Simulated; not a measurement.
Program: an electronic-structure code.

The input (input.yaml):

```yaml
crystal:
  periodic: [false, false, false]
  atoms:
    - { symbol: Al, position_ang: [-0.6839, -0.8094, -0.2843] }
    - { symbol: H, position_ang: [0.1436, -0.2146, 1.0412] }
    - { symbol: H, position_ang: [-0.091, -2.029, -1.0074] }
    - { symbol: H, position_ang: [-2.1372, -0.3024, -0.3737] }
    - { symbol: O, position_ang: [0.562, 0.7779, -0.8273] }
    - { symbol: C, position_ang: [0.8389, 0.962, 0.3287] }
    - { symbol: O, position_ang: [1.3676, 1.6156, 1.1228] }
magnetization:
  spin_polarized: true
basis:
  gaussian: { orbitals: def2-SVP }
hamiltonian:
  xc: hf
md:
  timestep: 0.5
  n_steps: 25
  ensemble: nve
  temperature: 1000.0
  initial_velocities: maxwell_boltzmann
  seed: 689893
  dt: 0.5
```

Run as:

```bash
$ dft run input.yaml --threads 1 --pin off --max-ram 2048MiB --backend cpu --events-out ev --progress --plain --runs-dir out
```

Problem. What does the program answer?

Solution. The input was rejected before any iteration.

```
Error: YAML parse error: error: line 24 column 3: unknown field `dt`, expected one of timestep, n_steps, ensemble, temperature, temperature_schedule, friction, pressure, stress_2d, fix_cell, beads, quantum_up_to, nose_hoover, initial_velocities, initial_site_velocities, seed, constraints, density_extrapolation, masses
  --> <input>:24:3
   |
22 |   initial_velocities: maxwell_boltzmann
23 |   seed: 689893
24 |   dt: 0.5
   |   ^ unknown field `dt`, expected one of timestep, n_steps, ensemble, temperature, temperature_schedule, friction, pressure, stress_2d, fix_cell, beads, quantum_up_to, nose_hoover, initial_velocities, initial_site_velocities, seed, constraints, density_extrapolation, masses
```

The run behind this (7 atoms in its input) lasted 0.02 s of wall time on one thread of Arm Neoverse V2. The host was shared, so the time is rough. The program was a development build.
